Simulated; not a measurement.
Reactions of `COCO`.

Isolated molecules relaxed with PBE0-D4/def2-TZVP; ΔE leaves out vibrations. CCSD(T)/CBS is the MP2 limit (def2-TZVPP, def2-QZVPP) plus CCSD(T) − MP2 in def2-TZVPP, frozen cores. This one scheme is used for every species. DFT in def2-TZVPP. For Ge outer-core shells are correlated without core-valence functions, which leaves a few kJ/mol of doubt a bond. Scalar relativity is left out up to krypton. Each species was taken in one conformer, which may not be the lowest.

```
                                                              reaction  CCSD(T)/CBS(def2) (kcal/mol)
                   `COCO` + `O[SiH2][AlH2]` → `CO[SiH2][AlH2]` + `OCO`                             ?
                                     `COCO` + `O=CO` → `COCOC=O` + H₂O                           0.1
                                      `COCO` + `CBN` → `CBNCO` + CH₃OH                             ?
`COCO` + `[CH2]1[O][AlH][GeH2]1` → `[CH3][GeH]1[CH2][O][AlH]1` + `OCO`                         -17.1
                                        `COCO` + `PS` → `OCSP` + CH₃OH                           0.8
                                           `COCO` + H–F → `COCF` + H₂O                          -0.4
```

Q: Fill in the missing values. (An estimate is asked.)

A: the program gave: `COCO` + `O[SiH2][AlH2]` → `CO[SiH2][AlH2]` + `OCO`: +2.3 kcal/mol; `COCO` + `CBN` → `CBNCO` + CH₃OH: +1.2 kcal/mol.

Largest T1 diagnostic: 0.016, for `O=CO`.

Wall-clock times of runs on species here (2 to 13 atoms): PBE0-D4/def2-TZVPP single point (16 runs), 0.15 to 7 s each; PBE0-D4/def2-TZVP vibrational analysis (12 runs), 0.8 s to 4.7 min each. They ran on 2 to 4 threads of various AMD EPYC, Arm Neoverse and Intel Xeon processors (where recorded). Some hosts were shared, so the times are rough. The program was a development build.
